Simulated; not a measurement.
Task: The radon ion Rn34+, 52 electrons, occupied as [Kr] 4d10 4f6. Calculated with a radial shooting solver on a logarithmic mesh with Libxc functionals: Dirac Kohn-Sham, exchange-only PBE, spin-unpolarised, spherical densities, finite nucleus; open shells fill j = l - 1/2 first; Fermi nuclear charge, rms radius 5.6915 fm. Some entries of the table are withheld. Estimate them.

orbital  occ.  eigenvalue (hartree)  <r^2> (bohr^2)
1s1/2       2             -3660.245       0.0003154
2s1/2       2             -703.1410             (1)
2p1/2       2                   (2)        0.003277
2p3/2       4                   (3)        0.004451
3s1/2       2             -206.2885         0.03020
3p1/2       2             -195.1432             (4)
3p3/2       4             -172.1122             (5)
3d3/2       4             -153.9691         0.02526
3d5/2       6             -149.1419         0.02689
4s1/2       2             -80.20998          0.1331
4p1/2       2             -75.26181             (6)
4p3/2       4             -68.81045             (7)
4d3/2       4                   (8)          0.1516
4d5/2       6                   (9)          0.1584
4f5/2       6                  (10)          0.1396
4f7/2       0                  (11)          0.1424

Result: 
(1) 2s1/2 <r^2> (bohr^2): 0.004698
(2) 2p1/2 eigenvalue (hartree): -678.6210
(3) 2p3/2 eigenvalue (hartree): -577.5173
(4) 3p1/2 <r^2> (bohr^2): 0.02728
(5) 3p3/2 <r^2> (bohr^2): 0.03338
(6) 4p1/2 <r^2> (bohr^2): 0.1323
(7) 4p3/2 <r^2> (bohr^2): 0.1556
(8) 4d3/2 eigenvalue (hartree): -60.81422
(9) 4d5/2 eigenvalue (hartree): -59.53476
(10) 4f5/2 eigenvalue (hartree): -49.42655
(11) 4f7/2 eigenvalue (hartree): -49.07390

Run time: the run behind this took 0.1 s of wall time on one thread (processor not recorded).
